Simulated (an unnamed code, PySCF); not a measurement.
C2H12Si3 (SMILES C[SiH2][SiH2][SiH2]C), singlet, geometry from GFN2-xTB, with bond 10-2 at 1.4 times its length. Base run: CASSCF(4,5)/STO-3G run with PySCF.

PySCF was given this input:
```python
from pyscf import gto, scf, mcscf
import numpy

mol = gto.M(
    atom='''
Si   -2.12898000   -0.58820132    0.22782422
C    -2.54074805    1.02599650   -0.68721800
Si    0.14107893   -1.01593470    0.05233740
Si    1.55802497    0.81289721    0.26420715
C     3.32565776    0.40371092   -0.30298482
H    -2.56653584   -0.42218043    1.62226740
H    -2.99812157   -1.63531582   -0.33021996
H    -2.29524383    0.95429390   -1.74318955
H    -1.98113674    1.86253543   -0.27727030
H    -4.01831429    1.36817890   -0.58434606
H     0.51037791   -2.04429018    1.04153059
H     0.41688084   -1.69444591   -1.22857710
H     1.10377365    1.96375105   -0.53394725
H     1.64099917    1.30238770    1.64916828
H     3.33855250    0.09442322   -1.34451535
H     3.74409129   -0.40934420    0.28378180
H     3.99132255    1.25687126   -0.20523646
''',
    basis='sto-3g',
    verbose=4,
)

mf = scf.RHF(mol)
mf.kernel()
mc = mcscf.CASSCF(mf, 5, 4)
mc.fix_spin_(ss=0.0)
mc.kernel()
occ = numpy.linalg.eigvalsh(mc.fcisolver.make_rdm1(mc.ci, mc.ncas, mc.nelecas))[::-1]
ss = mc.fcisolver.spin_square(mc.ci, mc.ncas, mc.nelecas)[0]
print('natural occupations', occ.round(4), ' <S^2>', round(ss, 4))
```

Programs used: unnamed code, PySCF; a row that names a program was run with it.

The base run was repeated with changes; each row names its change, and settings that it needs were set with it.

| change | ΔE vs base (kcal/mol) | natural occupations | <S^2> of the state |
|---|---|---|---|
| base | 0.000 | 1.98 1.92 0.08 0.02 0.00 | 0.00 |
| correction = SC-NEVPT2 | (withheld) | 1.98 1.92 0.08 0.02 0.00 | 0.00 |
| fix_spin_ = off | 0.000 | 1.98 1.92 0.08 0.02 0.00 | 0.00 |
| orbitals = fixed (CASCI) | 26.69 | 1.99 1.99 0.01 0.01 0.00 | 0.00 |
| active space = 4 electrons, 4 orbitals | 0.431 | 1.98 1.92 0.08 0.02 | 0.00 |
| solver = newton | 0.000 | 1.98 1.92 0.08 0.02 0.00 | 0.00 |
| conv_tol = 1e-5 | 0.010 | 1.98 1.92 0.08 0.02 0.00 | 0.00 |
| code = unnamed | -4.53 | - | - |
| active space = 2 electrons, 3 orbitals | 24.81 | 1.98 0.02 0.00 | 0.00 |
| orbitals = fixed (CASCI); correction = SC-NEVPT2 | -126.5 | 1.99 1.99 0.01 0.01 0.00 | 0.00 |
| state_average = 2 states | (withheld) | - | - |

Q: Complete the blanks.

A: 
- correction = SC-NEVPT2, ΔE vs base (kcal/mol): -133.4
- state_average = 2 states, ΔE vs base (kcal/mol): 3.60

Active orbitals are taken around the Fermi level unless the row says otherwise; CASSCF can end in different local minima, and two programs can end on different orbitals. Here the unnamed code ends lower at the same level, so the PySCF base run is not the lowest CASSCF(4,5) solution. State-averaged rows give the lowest state.
